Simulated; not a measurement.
Isolated molecules relaxed with PBE0-D4/def2-TZVP; ΔE leaves out vibrations. CCSD(T)/CBS adds triple-zeta CCSD(T) − MP2 to the extrapolated MP2 energy (def2 sets, frozen cores). def2 core potentials past Kr. For Sn outer-core shells are correlated without core-valence functions, which leaves a few kJ/mol of doubt a bond. Scalar relativity is left out up to krypton. One conformer a species, not always the lowest.

`[CH3][SnH2][SiH2]Cl` + `B[CH2][Zn][CH3]` → `[CH3][Zn][SiH2]Cl` + `B[CH2][SnH2][CH3]`  (redistribution)

```csv
species,CCSD(T)/def2-TZVPP energy (Eh)
`[CH3][SnH2][SiH2]Cl`,-1004.71813
`B[CH2][Zn][CH3]`,-1883.31900
`[CH3][Zn][SiH2]Cl`,-2568.13296
`B[CH2][SnH2][CH3]`,-319.89530
```

(1) Work out ΔE.

Largest T1 diagnostic among the species: 0.013.

Answers

(1) ΔE = (-2568.13296) + (-319.89530) − (-1004.71813) − (-1883.31900) = 0.00887 Eh = +0.24 eV. CCSD(T)/CBS gives +0.21 eV.

In def2-TZVPP, CCSD(T) changes the Hartree–Fock value by +0.06 eV (the triples alone add +0.01 eV) and MP2 by +0.09 eV.

Wall times of runs on species here (9 to 13 atoms): PBE0-D4/def2-TZVPP single point (4 runs), 2.3 to 3.8 s each; CCSD(T)/def2-TZVPP single point (2 runs), 3.6 to 4.3 min each. They ran on 4 threads of various AMD EPYC, Arm Neoverse and Intel Xeon processors. The hosts were shared with other jobs. The program was a development build.
